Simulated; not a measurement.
As2+, configuration [Ar] 3d9.75 4s2 4p1 5p0.25 (fractional occupations, a model configuration). Method: Dirac Kohn-Sham, PBE, spin-unpolarised, spherical densities, finite nucleus; open shells fill j = l - 1/2 first; Fermi nuclear charge, rms radius 4.0968 fm; computed with a radial shooting solver on a logarithmic mesh with Libxc functionals.

Spin-orbit splittings of the eigenvalues, e(l+1/2) - e(l-1/2), with zeta = 2 splitting/(2l+1) and mean radii in bohr:

shell  occ.  splitting (eV)   zeta (eV)  <r> j=l-1/2  <r> j=l+1/2
2p        6           36.56       24.38       0.1746       0.1783
3p        6           5.054       3.369       0.6080       0.6185
3d     9.75          0.7428      0.2971       0.6654       0.6698
4p        1          0.4306      0.2871        2.073        2.102
4d        0         0.03040     0.01216        3.327        3.338
4f        0      0.00009016  0.00002576        6.428        6.428
5p     0.25         0.08892     0.05928        5.102        5.150

The run behind this needed 0.17 s (wall time) on one thread (processor not recorded).
